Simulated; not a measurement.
The gradient vanishes at this geometry of C2H4OSi.

```xyz
8

O      1.7204    -0.9355     0.1276
C      0.5558    -0.2931     0.0435
C      0.0598     0.9299     0.2459
Si    -1.2091    -0.2356    -0.3137
H      2.4025    -0.3195     0.4257
H      0.4199     1.8998     0.5650
H     -1.7308    -0.2326    -1.7043
H     -2.2184    -0.8133     0.6102
```
Charge 0, spin multiplicity 1.

### Question
Minimum or saddle, according to PBE0/def2-TZVP, restricted as run?

### Answer
Minimum. Harmonic wavenumbers (cm⁻¹): 343, 356, 488, 578, 661, 667, 686, 776, 810, 981, 1022, 1135, 1366, 1675, 2221, 2223, 3215, 3773. Another start of this set ends 32.7 kcal/mol lower at this level (C#C[SiH2]O; Cs).
